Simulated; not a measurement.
Results of a calculation; reference values are marked as such.
All-electron atom: the astatine ion At2+ in [Hg] 6p3.

Level of theory: non-relativistic Kohn-Sham, LDA (Slater exchange, Perdew-Wang correlation), spin-polarised, spherical densities, point nucleus; open shells are filled with parallel spins first (spin-orbit coupling, left out, can overturn this in heavy ions); relativity is left out, which matters for an element this heavy (a radial shooting solver on a logarithmic mesh with Libxc functionals).

Energy parts (eV):
total: -578527.30
kinetic: 578350.72
electron-nucleus: -1374111.32
Hartree: 227418.24
exchange-correlation: -10184.94

Orbitals (lengths in bohr, moments of r in powers of bohr; r(90%) holds 90 % of the orbital's charge):
orbital  occ.  eigenvalue (eV)  r(90%)
1s up       1        -85119.54  0.0316
1s down     1        -85119.47  0.0316
2s up       1        -14490.34   0.114
2s down     1        -14490.30   0.114
2p up       3        -13979.49   0.102
2p down     3        -13979.44   0.102
3s up       1        -3530.034   0.273
3s down     1        -3529.992   0.273
3p up       3        -3284.034   0.265
3p down     3        -3283.986   0.265
3d up       5        -2823.219   0.239
3d down     5        -2823.174   0.239
4s up       1        -829.9431   0.581
4s down     1        -829.8684   0.581
4p up       3        -720.2490   0.589
4p down     3        -720.1702   0.589
4d up       5        -516.6235   0.607
4d down     5        -516.5416   0.607
4f up       7        -238.2048   0.642
4f down     7        -238.1193   0.641
5s up       1        -167.1382    1.25
5s down     1        -166.9298    1.25
5p up       3        -128.3209    1.34
5p down     3        -128.0848    1.34
5d up       5         -63.4580    1.64
5d down     5         -63.0431    1.62
6s up       1         -33.0590    2.99
6s down     1         -31.2075    3.00
6p up       3         -23.8261    3.45
6p down     0         -21.9330    3.51

The highest occupied level is 6p up at -23.826 eV. Summed over all electrons, <r^2> = 57.52 bohr^2, which gives a Langevin (diamagnetic) susceptibility term of -45.6 x 10^-6 cm^3/mol. Spin moment in Bohr magnetons: 3. The electron density at the nucleus is 4.414e+05 e/bohr^3. Virial ratio -V/T = 2.00031. The spin density at the nucleus is -1.384 e/bohr^3 (1s -0.137, 2s 0.020, 3s 0.021, 4s -0.039, 5s -0.131, 6s -1.117).

Run time: the calculation behind this took 0.38 s (wall time) on one thread (processor not recorded).
